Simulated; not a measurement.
Consider the redistribution: `C[O][In]([CH3])[O]C` + `CO[SiH](F)S` → `C[O][In]([O]C)[O]C` + `C[SiH](F)S`.

Computed with an electronic-structure code on PBE0-D4/def2-TZVP structures; ΔE is electronic, products minus reactants. CCSD(T)/CBS adds triple-zeta CCSD(T) − MP2 to the extrapolated MP2 energy (def2 sets, frozen cores). DFT in def2-TZVPP. HSE06 is defined as in plane-wave codes. def2 core potentials past Kr. For In outer-core shells are correlated without core-valence functions, which leaves a few kJ/mol of doubt a bond. One conformer a species, not always the lowest.

**Question.** Is it downhill or uphill in electronic energy at CCSD(T)/CBS, and by how much? (Best estimate.)

**Answer.** The calculation gave: Uphill: ΔE = +0.85 eV.

**Question.** What do these levels give: BLYP-D4, r2SCANh-D4, PBE-QIDH, revPBE, r2SCAN0, HSE06? (An estimate is asked.)

**Answer.** The calculation gave: BLYP-D4 0.79, r2SCANh-D4 0.86, PBE-QIDH 0.88, revPBE 0.69, r2SCAN0 0.90, HSE06 0.83 eV.

Largest T1 diagnostic among the species: 0.017.

Leaving LDA and LC-ωPBE aside and taking each functional with its dispersion term where it has one, the values, not all of them listed here, spread over 0.22 eV, from revPBE-D4 to BHLYP-D4. LDA lies +0.16 eV from PBE without D4. At CCSD(T), def2-SVP lies −0.13 eV from the extrapolated value and def2-TZVPP +0.03 eV. From r2SCAN to r2SCAN0 (25 % exact exchange), in def2-TZVPP and without D4, ΔE moves by +0.08 eV.

Wall times of runs on species here (9 to 16 atoms): BLYP-D4/def2-TZVPP single point (4 runs), 1.6 to 3.6 s each on 2 to 4 threads, plus one NVIDIA H100 GPU for 2 of the runs; PBE0-D4/def2-TZVP vibrational analysis (4 runs), 81 s to 5.5 min each on 2 to 4 threads, plus one NVIDIA H100 GPU for 2 of the runs. They ran on AMD EPYC 7R13 or Intel Xeon at 2.8 GHz (where recorded). Some hosts and some GPUs were shared, so the times are rough. The program was a development build.
